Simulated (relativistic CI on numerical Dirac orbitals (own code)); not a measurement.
**Level scheme of Fl LX**

Computed by Dirac-Coulomb-Breit CI, KLI orbitals optimised for each configuration, model QED, unscaled Slater integrals (own radial code, finite nucleus).

Configurations in the expansion (outside the closed core [Ar] 3d10): 4s2 4p6 4d10 4f9, 4s2 4p6 4d9 4f10, 4s2 4p6 4d8 4f11, 4s2 4p6 4d10 4f8 5s, 4s2 4p5 4d10 4f10, 4s2 4p6 4d10 4f7 5s2, 4s2 4p6 4d10 4f8 5p, 4s2 4p6 4d9 4f8 5s2, 4s 4p6 4d10 4f10, 4p6 4d10 4f11, 4s 4p5 4d10 4f11, 4p6 4d10 4f9 5s2. Levels of other configurations are missing.

The lowest level is 4s2 4p6 4d10 4f9 4I°_15/2, with 39 % of that term; Hund's rules for 4s2 4p6 4d10 4f9 give 6H° with J = 15/2, of which the calculation keeps J, while another term leads.

```
No.     Configuration  Term     J  E (cm⁻¹)   %  Landé g
  1  4s2 4p6 4d10 4f9   4I°  15/2         0  39    1.164
  2  4s2 4p6 4d10 4f9   4F°   9/2     43474  33    1.173
  3  4s2 4p6 4d10 4f9   4G°  11/2     63400  38    1.176
  4  4s2 4p6 4d10 4f9   2P°   3/2     79733  28    1.157
  5  4s2 4p6 4d10 4f9   2D°   5/2    140505  29    1.138
  6  4s2 4p6 4d10 4f9   2F°   7/2    171091  31    1.162
  7  4s2 4p6 4d10 4f9   6H°  13/2    331098  48    1.167
  8  4s2 4p6 4d10 4f9   6H°  15/2    339540  41    1.117
  9  4s2 4p6 4d10 4f9   6F°  11/2    363124  36    1.276
 10  4s2 4p6 4d10 4f9   4F°   7/2    367905  34    1.106
 11  4s2 4p6 4d10 4f9   6F°   9/2    374035  25    1.140
 12  4s2 4p6 4d10 4f9   4K°  17/2    378434  46    1.098
 13  4s2 4p6 4d10 4f9   4M°  21/2    386254  50    1.077
 14  4s2 4p6 4d10 4f9   4L°  19/2    389114  47    1.086
 15  4s2 4p6 4d10 4f9   4D°   1/2    391745  53    0.322
 16  4s2 4p6 4d10 4f9   4D°   5/2    400207  44    1.295
 17  4s2 4p6 4d10 4f9   4H°  13/2    418566  33    1.083
 18  4s2 4p6 4d10 4f9   2I°  11/2    423462  26    1.074
 19  4s2 4p6 4d10 4f9   2H°   9/2    426986  26    1.059
 20  4s2 4p6 4d10 4f9   4G°   5/2    438596  26    1.063
 21  4s2 4p6 4d10 4f9   4P°   3/2    441218  30    1.315
 22  4s2 4p6 4d10 4f9   2K°  15/2    441398  44    1.052
 23  4s2 4p6 4d10 4f9   2H°   9/2    451846  38    0.991
 24  4s2 4p6 4d10 4f9   2F°   7/2    451966  37    1.180
 25  4s2 4p6 4d10 4f9   2D°   3/2    461268  38    0.924
 26  4s2 4p6 4d10 4f9   2F°   5/2    462599  34    0.978
 27  4s2 4p6 4d10 4f9   4G°   7/2    474030  26    1.150
 28  4s2 4p6 4d10 4f9   2H°  11/2    477227  39    1.074
 29  4s2 4p6 4d10 4f9   2I°  13/2    483815  41    1.054
 30  4s2 4p6 4d10 4f9   2L°  17/2    519922  45    1.057
 31  4s2 4p6 4d10 4f9   2G°   7/2    528140  26    1.044
 32  4s2 4p6 4d10 4f9   2H°  11/2    533312  35    1.063
 33  4s2 4p6 4d10 4f9   2I°  13/2    537647  30    1.041
 34  4s2 4p6 4d10 4f9   4G°   9/2    544995  38    1.133
 35  4s2 4p6 4d10 4f9   2K°  15/2    557258  40    1.068
 36  4s2 4p6 4d10 4f9   2H°   9/2    564155  37    1.001
 37  4s2 4p6 4d10 4f9   4F°   7/2    569006  29    1.148
 38  4s2 4p6 4d10 4f9   4D°   5/2    570584  33    1.256
 39  4s2 4p6 4d10 4f9   4P°   3/2    572704  23    1.251
 40  4s2 4p6 4d10 4f9   2F°   5/2    577842  34    0.974
 41  4s2 4p6 4d10 4f9   2I°  11/2    598197  30    1.049
 42  4s2 4p6 4d10 4f9   2I°  13/2    610104  46    1.058
 43  4s2 4p6 4d10 4f9   2P°   3/2    617153  24    1.183
 44  4s2 4p6 4d10 4f9   2P°   1/2    635322  56    0.403
 45  4s2 4p6 4d10 4f9   2G°   7/2    650374  47    0.995
```

Energies count from the lowest computed level; ° marks odd parity.

The mean weight of the leading LS term, summed over parents, in these 45 levels is 36 %, and that of the leading jj configuration (from the same eigenvectors) 96 %, so jj coupling describes them better and the LS labels are nominal.

At this charge energies of transitions that change n are usually good to better than 1 %, and those within a shell (Δn = 0) to a few per cent.

LS names give the leading component of a level, which can be under half, so a name can repeat, a term be missing and a line seem to break the LS rules.

Timing: the run behind this took 10 s of wall time on one thread (processor not recorded).
